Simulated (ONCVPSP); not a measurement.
# Scattering properties, ONCV potential for Os

- Element: osmium
- Generator: ONCVPSP 4.0.1
- Type: optimised norm-conserving Vanderbilt (ONCV)
- Functional: PBEsol
- Relativity: scalar-relativistic
- Frozen core: [Kr] 4d10 4f14
- Valence charge: 16
- Reference configuration: 5s2 5p6 5d6 6s1 (charge +1)
- Partial waves: 5s+6s: rc 1.85 bohr, ncon 4, nbas 8, qcut 7.4 1/bohr, 3 projectors, debl 0.7 Ha; 5p: rc 1.60 bohr, ncon 4, nbas 7, qcut 10.4 1/bohr, 1 projector; 5d: rc 1.60 bohr, ncon 4, nbas 9, qcut 9.3 1/bohr, local
- Local potential: the d channel
- Core correction: Teter function, fcfact 4.9, rcfact 1.4

The phase is arctan(r·R′/R) of the radial function R(r), unwrapped; energies in Ha, scanned from -5 to 5 Ha. A pole is an energy at which the radial function vanishes at the test radius. The pseudo phase is shifted by a multiple of π to meet the all-electron one at the reference energy, and phase errors are pseudo minus all-electron; the curves can meet again beyond the range given. Levels narrower than the energy grid can be missing from the lists of poles.

Problem. For each channel, where are the poles, and over which energies does the pseudopotential scatter like the atom?

Solution.

```json
{"channel": "s", "radius (bohr)": "1.88", "reference energy (Ha)": "-0.48", "poles, all-electron": "-3.50, 3.85", "poles, pseudo": "-3.50, 3.85", "unbroken range about the reference energy with phases within 0.05 rad": "the whole range", "phase error 1 Ha above the reference energy (rad)": "+0.000"}
{"channel": "p", "radius (bohr)": "1.63", "reference energy (Ha)": "-2.17", "poles, all-electron": "-1.26", "poles, pseudo": "-1.21", "unbroken range about the reference energy with phases within 0.05 rad": "-2.9 to 0.2", "phase error 1 Ha above the reference energy (rad)": "+0.011"}
{"channel": "d", "radius (bohr)": "1.63", "reference energy (Ha)": "-0.52", "poles, all-electron": "1.43", "poles, pseudo": "1.39", "unbroken range about the reference energy with phases within 0.05 rad": "below 3.6", "phase error 1 Ha above the reference energy (rad)": "-0.002"}
```

Note: ghosts flagged at negative energy: p at -932.2 eV; no localised positive-energy state flagged. A true bound ghost makes a file unfit for plane-wave use.

Phases in the s channel:

```json
{"E (Ha)": "-4.96", "all-electron": "1.272", "pseudo": "1.272"}
{"E (Ha)": "-4.48", "all-electron": "1.188", "pseudo": "1.188"}
{"E (Ha)": "-4.00", "all-electron": "0.696", "pseudo": "0.696"}
{"E (Ha)": "-3.52", "all-electron": "-1.560", "pseudo": "-1.560"}
{"E (Ha)": "-3.04", "all-electron": "-1.749", "pseudo": "-1.749"}
{"E (Ha)": "-2.56", "all-electron": "-1.833", "pseudo": "-1.833"}
{"E (Ha)": "-2.08", "all-electron": "-1.913", "pseudo": "-1.913"}
{"E (Ha)": "-1.60", "all-electron": "-2.018", "pseudo": "-2.018"}
{"E (Ha)": "-1.12", "all-electron": "-2.192", "pseudo": "-2.192"}
{"E (Ha)": "-0.64", "all-electron": "-2.541", "pseudo": "-2.541"}
{"E (Ha)": "-0.16", "all-electron": "-3.237", "pseudo": "-3.237"}
{"E (Ha)": "0.32", "all-electron": "-3.922", "pseudo": "-3.922"}
{"E (Ha)": "0.80", "all-electron": "-4.261", "pseudo": "-4.261"}
{"E (Ha)": "1.28", "all-electron": "-4.428", "pseudo": "-4.428"}
{"E (Ha)": "1.76", "all-electron": "-4.524", "pseudo": "-4.524"}
{"E (Ha)": "2.24", "all-electron": "-4.588", "pseudo": "-4.588"}
{"E (Ha)": "2.72", "all-electron": "-4.634", "pseudo": "-4.634"}
{"E (Ha)": "3.20", "all-electron": "-4.671", "pseudo": "-4.671"}
{"E (Ha)": "3.68", "all-electron": "-4.702", "pseudo": "-4.702"}
{"E (Ha)": "4.16", "all-electron": "-4.731", "pseudo": "-4.731"}
{"E (Ha)": "4.64", "all-electron": "-4.758", "pseudo": "-4.758"}
```

The ONCVPSP run behind this took 8.2 s (wall time) on one thread (processor not recorded).
